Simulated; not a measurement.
Species: Cd3+. Configuration: [Kr] 4d9. Method: Dirac Kohn-Sham, LDA (Slater exchange, Perdew-Wang correlation), spin-unpolarised, spherical densities, finite nucleus; open shells fill j = l - 1/2 first; Fermi nuclear charge, rms radius 4.6087 fm; computed with a radial shooting solver on a logarithmic mesh with Libxc functionals.

Normalised radial functions P(r) = r R(r) (large component), r in bohr:

r	4s1/2	4p3/2
0.002309	0.1017	0.0030
0.002982	0.1248	0.0048
0.003883	0.1525	0.0079
0.005056	0.1833	0.0129
0.006584	0.2159	0.0210
0.008573	0.2469	0.0336
0.01116	0.2711	0.0531
0.01454	0.2801	0.0823
0.01878	0.2637	0.1228
0.02445	0.2082	0.1795
0.03184	0.1028	0.2509
0.04146	-0.0535	0.3299
0.05398	-0.2400	0.3977
0.07029	-0.4035	0.4204
0.09153	-0.4592	0.3528
0.1182	-0.3297	0.1662
0.154	0.0117	-0.1418
0.2005	0.4429	-0.4712
0.261	0.6990	-0.6409
0.3399	0.5201	-0.4752
0.4426	-0.1073	0.0442
0.5763	-0.8474	0.6924
0.7444	-1.2357	1.1097
0.9694	-1.1136	1.1175
1.262	-0.6838	0.7953
1.644	-0.2890	0.4098
2.14	-0.0804	0.1482
2.787	-0.0134	0.0349
3.629	-0.0012	0.0048

4s1/2: eigenvalue -141.31 eV, 3 radial nodes at r = 0.0382, 0.153, 0.426 bohr, <r> = 0.875 bohr, 90 % of the charge inside 1.27 bohr. 4p3/2: eigenvalue -100.42 eV, 2 radial nodes at r = 0.138, 0.435 bohr, <r> = 0.962 bohr, 90 % of the charge inside 1.42 bohr.

The calculation behind this took 0.11 s (wall time) on one thread (processor not recorded).
